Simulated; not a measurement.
All-electron atom: Cr XXI in [He] 2s2.

All-electron calculation, scalar-relativistic Kohn-Sham, PBE, spin-unpolarised, spherical densities, point nucleus. Program: a radial shooting solver on a logarithmic mesh with Libxc functionals.

Energy parts (Ry):
total: -1376.99211
kinetic: 1396.92693
electron-nucleus: -2846.95317
Hartree: 111.48905
exchange-correlation: -38.45492

Orbitals (lengths in bohr, moments of r in powers of bohr; <r^-3> diverges for s and p1/2):
orbital	occ.	eigenvalue (Ry)	<r^2>	<r^-3>	<1/r>
1s	2	-520.7651	0.005344	-	23.99
2s	2	-117.2863	0.08160	-	5.662

The highest occupied level is 2s at -1595.8 eV. Summed over all electrons, <r^2> = 0.1739 bohr^2, which gives a Langevin (diamagnetic) susceptibility term of -0.138 x 10^-6 cm^3/mol.

The run behind this took 0.03 s (wall time) on one thread (processor not recorded).
